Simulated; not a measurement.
A set of 12 reactions (ligand exchange), with CCSD(T)/CBS values in kJ/mol:

```csv
reaction,ΔE
`[SiH3]O[SiH2][SiH3]` + `O[SiH2]N[SiH3]` → `[SiH3]N[SiH2]O[SiH3]` + `[SiH3]O[SiH3]`,-110.6
`[SiH3][O][SbH2]` + `[OH][Al]([OH])[Br]` → `[OH][Al]([Br])[O][SiH3]` + `[OH][SbH2]`,-8.4
`O[SiH2]C[SiH](O)Cl` + `N[Si](O)(F)F` → `O[SiH2]N[Si](O)(F)F` + `C[SiH](O)Cl`,-49.7
`C[CH2][Al]([NH2])[NH2]` + HCl → `[NH2][Al]([NH2])[Cl]` + `CC`,-183.0
`OC(F)B(F)F` + CH₃NH₂ → `CNB(F)F` + `OCF`,-143.3
`OBB(F)[SiH3]` + H₂Se → `FB([SiH3])[SeH]` + `BO`,-114.8
`N[C](=O)[SnH3]` + CH₃OH → `C[O][SnH3]` + `NC=O`,-38.7
`CC(C)(C)[O][Ge][F]` + CH₃OH → `C[O][Ge][F]` + `CC(C)(C)O`,-0.8
`C=CC[Te][Hf]([Cl])([Cl])[Cl]` + H₂S → `[SH][Hf]([Cl])([Cl])[Cl]` + `C=CC[TeH]`,37.0
`C[SiH2]CBr` + `C[NH][AlH2]` → `C[SiH2][N](C)[AlH2]` + `CBr`,-55.0
`[CH3][Sn][Cl]` + H–F → `[CH3][Sn][F]` + HCl,36.8
`CO[SiH](Br)O[SiH3]` + `O[SiH3]` → `[SiH3]O[SiH](Br)O[SiH3]` + CH₃OH,-18.4
```

Gas-phase electronic energies from the program, PBE0-D4/def2-TZVP geometries. CCSD(T)/CBS adds triple-zeta CCSD(T) − MP2 to the extrapolated MP2 energy (def2 sets, frozen cores). This one scheme is used for every species. DFT in def2-TZVPP. B3LYP here is the variant with VWN-RPA as its local correlation; programs differ in this. def2 core potentials past Kr. For Br, Ge, Hf, Sb, Se, Sn, Te outer-core shells are correlated without core-valence functions, which leaves a few kJ/mol of doubt a bond. Scalar relativity is left out up to krypton. One conformer a species, not always the lowest.

**Question.** Give the mean, mean absolute and largest difference (level minus CCSD(T)/CBS, kJ/mol) for: PBE-D4, ωB97M-V, B2PLYP, PBE, r2SCAN, PBE0, B3LYP, HF/def2-TZVPP, SCS-MP2/def2-TZVPP, CCSD/def2-TZVPP, CCSD(T)/def2-TZVPP, HF/def2-QZVPP, MP2/CBS(def2), CCSD/CBS(def2). (Estimate.)

**Answer.** The program gave:
| level | mean | mean absolute | largest |
| --- | --- | --- | --- |
| PBE-D4 | 4.7 | 7.4 | 28.5 |
| ωB97M-V | -0.3 | 2.2 | -6.4 |
| B2PLYP | -3.4 | 4.1 | -17.1 |
| PBE | 3.0 | 9.4 | 29.3 |
| r2SCAN | -1.5 | 4.3 | -14.4 |
| PBE0 | 1.4 | 5.8 | 19.4 |
| B3LYP | -4.3 | 7.1 | -38.6 |
| HF/def2-TZVPP | -11.5 | 13.3 | -41.6 |
| SCS-MP2/def2-TZVPP | -2.6 | 3.6 | -13.5 |
| CCSD/def2-TZVPP | -1.4 | 2.2 | -7.2 |
| CCSD(T)/def2-TZVPP | 0.3 | 1.0 | 2.5 |
| HF/def2-QZVPP | -12.4 | 14.1 | -42.7 |
| MP2/CBS(def2) | -0.3 | 4.9 | 17.5 |
| CCSD/CBS(def2) | -1.7 | 2.3 | -8.8 |

The largest T1 diagnostic in the set is 0.016, for `N[C](=O)[SnH3]` (customary mark 0.02).

CCSD(T)/CBS is a level of theory with its own doubt, and the functionals carry their triple-zeta basis error, so these figures describe this set and don't rank the functionals.

Wall times of runs on species here (2 to 16 atoms): PBE-D4/def2-TZVPP single point (45 runs), 0.2 to 8 s each on 2 to 4 threads, plus one NVIDIA H100 GPU for 7 of the runs; wB97M-V/def2-TZVPP single point (45 runs), 0.55 to 19 s each on 2 to 4 threads, plus one NVIDIA H100 GPU for 7 of the runs; MP2/def2-QZVPP single point (37 runs), 4.2 to 50 s each on 2 to 4 threads, plus one NVIDIA H100 GPU for 7 of the runs; PBE0-D4/def2-TZVP vibrational analysis (34 runs), 1.2 s to 4.4 min each on 2 to 4 threads, plus one NVIDIA H100 GPU for 2 of the runs. They ran on various AMD EPYC, Arm Neoverse and Intel Xeon processors (where recorded). Some hosts and some GPUs were shared with other jobs. The program was a development build.
